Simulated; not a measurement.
Values are calculated unless marked as measured or tabulated.
N, configuration [He] 2s2 2p3. Code: a radial shooting solver on a logarithmic mesh with Libxc functionals. Model: non-relativistic Kohn-Sham, BLYP, spin-unpolarised, spherical densities, point nucleus.

Unscreened Slater integrals over Kohn-Sham orbitals (hartree).

\begin{tabular}{lr}
integral & value \\ \hline
F0(2p,2p) & 0.63095 \\
F2(2p,2p) & 0.27719 \\
F0(2p,2s) & 0.65767 \\
G1(2p,2s) & 0.39745 \\
F0(2p,1s) & 0.92923 \\
G1(2p,1s) & 0.089732 \\
F0(2s,2s) & 0.69008 \\
F0(2s,1s) & 0.98498 \\
G0(2s,1s) & 0.069710 \\
F0(1s,1s) & 4.1024 \\
\end{tabular}

Derived for the open shells (J is the average intra-shell exchange parameter used in DFT+U). 2p: J = F2/5 = 0.05544 hartree.

The run behind this took 0.05 s of wall time on one thread (processor not recorded).
